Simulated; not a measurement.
Dispersion coefficients C6 (hartree bohr^6) between ground-configuration atoms and ions, from the Casimir-Polder integral (3/pi) of alpha_A(iw) alpha_B(iw). Method: scalar-relativistic Kohn-Sham, exchange-only LDA, spin-polarised, spherical densities, finite nucleus; open shells are filled with parallel spins first (spin-orbit coupling, left out, can overturn this in heavy ions); Fermi nuclear charge, rms radius of each element as measured or else 0.836 A^(1/3) + 0.57 fm; computed with a radial shooting solver on a logarithmic mesh with Libxc functionals. Response by self-consistent Sternheimer equations with the Hartree and adiabatic exchange-only LDA kernel, the relativistic mass of each level held fixed and spin-orbit coupling left out. For heavy and open-shell atoms this level of theory can miss by tens of per cent.

C6      Ga+     Mo    Br+   Fm3+   Ta3+     Zn
Ga+   87.31
Mo    255.8  813.8
Br+   83.07  231.2  82.39
Fm3+  57.11  148.8  59.50  49.54
Ta3+  54.47  147.3  55.26  43.48  39.05
Zn    154.9  479.8  141.8  92.30  90.70  285.9

Static polarisabilities (bohr^3): Ga+ ([Ar] 3d10 4s2) 17.23, Mo ([Kr] 4d5 5s1) 76.18, Br+ ([Ar] 3d10 4s2 4p4) 13.09, Fm3+ ([Rn] 5f11) 7.039, Ta3+ ([Xe] 4f14 5d2) 7.915, Zn ([Ar] 3d10 4s2) 39.14. The combination rule 2 Ca Cb / ((alpha_b/alpha_a) Ca + (alpha_a/alpha_b) Cb) gives 86.68 for Fm3+-Zn, against 92.30 from the integral.

Cost: 6 timed runs behind this needed 0.66 to 1.9 s of wall time each (median 0.89 s), on one thread (processor not recorded).
